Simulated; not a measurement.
Program: an electronic-structure code. Geometries: PBE0-D4/def2-TZVP. ΔE: electronic, gas phase. CBS: MP2 limit from def2 TZ/QZ plus the TZ coupled-cluster correction, frozen cores. This one scheme is used for every species, atoms too. DFT in def2-TZVPP. No spin–orbit coupling; open shells (•) take unrestricted orbitals. Spin–orbit coupling would lower the free atoms: a little for C, Si; clearly for Se. Bonds to Se are less sure, by a few kJ/mol each and by 10 to 20 or more in all where they break to atoms, as the def2 sets lack core-valence functions. Scalar relativity is left out up to krypton.

`C=C1[Se][SiH]1[SiH3]` → 2 C• + 6 H• + Se• + 2 Si•  (atomization)

```json
{"species": "`C=C1[Se][SiH]1[SiH3]`", "B2PLYP energy (Eh)": "-3059.68071"}
{"species": "C•", "B2PLYP energy (Eh)": "-37.82703"}
{"species": "H•", "B2PLYP energy (Eh)": "-0.49861"}
{"species": "Se•", "B2PLYP energy (Eh)": "-2401.11322"}
{"species": "Si•", "B2PLYP energy (Eh)": "-289.25332"}
```

**Question.** Work out ΔE.

**Answer.** ΔE = 6 × (-0.49861) + 2 × (-37.82703) + 2 × (-289.25332) + (-2401.11322) − (-3059.68071) = 1.41513 Eh = +888.0 kcal/mol. CCSD(T)/CBS gives +902.0 kcal/mol.

Largest T1 diagnostic among the species: 0.013.

The D4 term adds +12.3 kcal/mol with B3LYP and +6.5 kcal/mol with PBE0; it sums over pairs of atoms, weighted by their polarisabilities, and B3LYP, whose exchange is more repulsive, gets the larger term. In def2-TZVPP, CCSD(T) changes the Hartree–Fock value by +225.1 kcal/mol (the triples alone add +16.5 kcal/mol) and MP2 changes it by +235.5 kcal/mol; breaking electron pairs costs correlation energy, which Hartree–Fock lacks. From PBE to PBE0 (25 % exact exchange), in def2-TZVPP and without D4, ΔE moves by −12.6 kcal/mol: exact exchange takes away binding that semilocal exchange gives to molecules.

B3LYP here is the variant with VWN-RPA as its local correlation; programs differ in this.

For atomizations the MP2-based limit and the directly extrapolated one differ by several kJ/mol either way, and by 10 to 25 for some Ge, Se and Sn compounds, so smaller differences from it don't rank the levels.

Wall times of runs on species here (11 atoms): PBE0-D4/def2-TZVPP single point, 4.9 s; PBE0-D4/def2-TZVP relaxation, 60 s; CCSD(T)/def2-TZVPP single point, 5.4 min. They ran on 4 threads of Arm Neoverse V2. The hosts were shared with other jobs. The program was a development build.
